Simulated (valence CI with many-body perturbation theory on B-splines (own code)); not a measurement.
## Valence orbitals of Rn LV

Computed by valence CI with perturbative core correlation (CI+MBPT): four valence electrons over a frozen Dirac-Fock core [Ar] 3d10, radial functions for each j: 11 s, 11 p, 9 d, 7 f, 5 g, 2 h, 1 i, with the one-electron correlation potential Σ1 (screened to all orders), the two-electron term Σ2, the three-electron term Σ3, Breit, model QED; selected single and double excitations, second order for the rest (own B-spline code, finite nucleus).

The last digits are not significant, and no measured levels were compared; by estimate large intervals hold to a few tenths of a per cent, small ones and those within an open d or f shell to about a per cent.

These are the spectroscopic orbitals of the CI (the correlating ones are not listed), shaped by the core and the other valence electrons. h is the expectation value of the core's Dirac-Fock operator, without the valence repulsion; Σ1 is computed up to l = 3 at one energy for each symmetry, that of its lowest orbital but kept below the first core excitation, so for empty shells it is not the orbital's own correlation shift; Breit and QED include the response of the core.

| Orbital | h (hartree) | Σ1 (cm⁻¹) | Breit (cm⁻¹) | QED (cm⁻¹) | ⟨r⟩ (bohr) |
| --- | --- | --- | --- | --- | --- |
| 4s1/2 | -138.96 | -15946 | 27518 | 20979 | 0.3187 |
| 5s1/2 | -83.654 | -5874 | 12412 | 9732 | 0.5313 |
| 6s1/2 | -55.882 | -2872 | 6500 | 5225 | 0.8001 |
| 7s1/2 | -39.964 | -1645 | 3877 | 3138 | 1.123 |
| 4p1/2 | -134.2 | -17274 | 43076 | 2009 | 0.3137 |
| 5p1/2 | -81.312 | -6402 | 19608 | 945 | 0.5314 |
| 6p1/2 | -54.578 | -3178 | 10416 | 518 | 0.8037 |
| 7p1/2 | -39.165 | -1834 | 6267 | 314 | 1.130 |
| 4p3/2 | -125.86 | -14026 | 23521 | 3371 | 0.3362 |
| 5p3/2 | -77.356 | -5576 | 10914 | 1598 | 0.5600 |
| 6p3/2 | -52.39 | -2852 | 6608 | 882 | 0.8384 |
| 7p3/2 | -37.83 | -1674 | 4013 | 539 | 1.171 |
| 4d3/2 | -118.78 | -16615 | 19480 | -834 | 0.3218 |
| 5d3/2 | -73.942 | -6402 | 9155 | -362 | 0.5527 |
| 6d3/2 | -50.49 | -3261 | 5036 | -192 | 0.8374 |
| 4d5/2 | -117.02 | -15343 | 12437 | 65.6 | 0.3278 |
| 5d5/2 | -73.08 | -5913 | 5613 | 64.5 | 0.5601 |
| 6d5/2 | -50.003 | -3015 | 3104 | 45.1 | 0.8462 |
| 4f5/2 | -109.58 | -15830 | 8564 | -657 | 0.2945 |
| 5f5/2 | -69.744 | -5167 | 3637 | -310 | 0.5349 |
| 4f7/2 | -109.07 | -14881 | 3905 | -285 | 0.2970 |
| 5f7/2 | -69.457 | -4878 | 1706 | -122 | 0.5379 |
| 5g7/2 | -67.651 |  | 440 | -81.0 | 0.4865 |
| 5g9/2 | -67.529 |  | 37.8 | 4.2 | 0.4880 |

Among the shells of the start configuration 4s2 4p2, Σ1 is largest in size for 4p1/2, where it is 0.059 % of h.

Lowest root of each symmetry, sizes in configuration state functions:

```tsv
J	Parity	Roots	Reference	Variational	Second order	Change by selected CI (cm⁻¹)	Change by second order (cm⁻¹)
0	even	7	34	15453	48541	-7719	-1
1	even	10	70	36564	147142	-6121	-4
2	even	16	106	39998	273649	-6898	-22
3	even	11	96	40000	355315	-12262	-38
4	even	6	82	39996	298400	-13533	-32
5	even	2	47	23881	255746	-8535	-25
0	odd	3	16	10418	52990	-8894	-4
1	odd	8	44	29720	148799	-10110	-5
2	odd	10	57	39996	264708	-7847	-7
3	odd	7	53	40000	355649	-10487	-21
4	odd	3	37	30708	317124	-9089	-17
```

Cost: the calculation behind this took 2.7 min on one thread of Intel Xeon 6975P-C (Granite Rapids). The host was shared with other jobs, which can slow a run.
